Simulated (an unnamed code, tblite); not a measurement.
Cost and result up the ladder for B₉As₈H₂₄⁻, a nanocrystal cut from wurtzite BAs (hydrogen-capped) (41 atoms). Charge -1, multiplicity 1. Geometry: r2SCAN-D4/def2-SVP.

```xyz
41

B     1.3001   -0.4213    2.8266
As    3.0876    0.2220    2.0421
As    0.2052   -1.2827    1.2693
B     1.2977   -1.3608   -0.4882
B    -1.6548   -2.9415   -1.2471
As    0.1233   -2.1961   -1.9931
B     3.1054    1.4351    0.3862
As    1.7089    0.6241   -0.9198
B    -0.1219   -0.8828   -3.5710
As    0.2433    1.2094    3.4969
B    -1.6251   -0.3502    1.0064
As   -2.6310   -1.2439   -0.5845
B    -0.3888    2.6441    2.1714
As   -1.1355    1.6075    0.5341
B    -0.0457    1.6771   -1.2226
B    -3.0319    0.1229   -2.0831
As   -1.1457    0.6973   -2.7118
H     1.4947   -1.2007    3.7372
H     3.8933   -1.0338    1.8202
H     3.9117    0.8161    3.1668
H    -0.0408   -2.6944    1.7430
H     2.3314   -1.9790   -0.3056
H    -1.4367   -3.6957   -0.3111
H    -2.2933   -3.4320   -2.1637
H     0.9446   -3.3725   -2.4828
H     4.2196    1.3728   -0.1007
H     2.7712    2.5406    0.7644
H     2.4087    0.6012   -2.2561
H     0.9642   -0.5203   -3.9933
H    -0.8519   -1.4014   -4.4005
H     1.0083    1.8270    4.6502
H    -0.9088    0.6335    4.2820
H    -2.2627   -0.3904    2.0437
H    -3.9508   -1.6804    0.0203
H     0.5918    3.2975    1.8746
H    -1.2813    3.2717    2.7119
H    -2.4503    2.2806    0.2272
H     0.2028    2.8303   -1.5163
H    -3.5783   -0.4595   -3.0062
H    -3.6505    1.0744   -1.6344
H    -1.3279    1.7544   -3.7826
```

The unnamed code on 2 threads of AMD EPYC 7R13 on a shared host and a share (18 GiB) of an NVIDIA H100 80GB HBM3; xTB runs through tblite on one thread. Times are rough, summed over both states, and most runs start from the orbitals of an earlier one. PBE0-D4/def2-SVP serves as the yardstick here, not as an exact answer. The other state is a triplet.

The xTB rows come from tblite. Single mean-field runs in def2-SVP are fitted with def2-universal-jkfit. HOMO above LUMO, or a gap near zero within one spin, warns that the state may not be the lowest or that an electron is smeared out.

xTB has no spin-polarisation term.

| level | functions | vertical triplet (eV) | difference from PBE0-D4/def2-SVP (eV) | remarks |
| --- | --- | --- | --- | --- |
| PBE0-D4/def2-SVP | 502 | 5.02 | 0.00 | HOMO above zero (triplet) |
| GFN2-xTB | 132 | 5.18 | 0.16 | – |
| PBE-D4/def2-SVP | 502 | 4.32 | -0.70 | HOMO above zero (triplet), gap within one spin near zero (triplet) |
| GFN1-xTB | 156 | 5.06 | 0.03 | – |

Task: Estimate how long each takes.

Result: PBE-D4/def2-SVP 25 s; PBE0-D4/def2-SVP 35 s. On shared hardware such times vary by a factor of up to 3.

Wall-clock times with 41 atoms in the input: PBE-D4/def2-SVP single point in the unnamed code (2 runs), 5.5 to 19 s each on one NVIDIA H100 GPU, with 2 threads; PBE0-D4/def2-SVP single point in the unnamed code (2 runs), 5.5 to 29 s each on one NVIDIA H100 GPU, with 2 threads. They ran on 2 threads of AMD EPYC 7R13, plus one NVIDIA H100 GPU. The times give a sense of scale, and aren't a controlled comparison. The machines and some GPUs were shared with other jobs. The unnamed code was a development build.
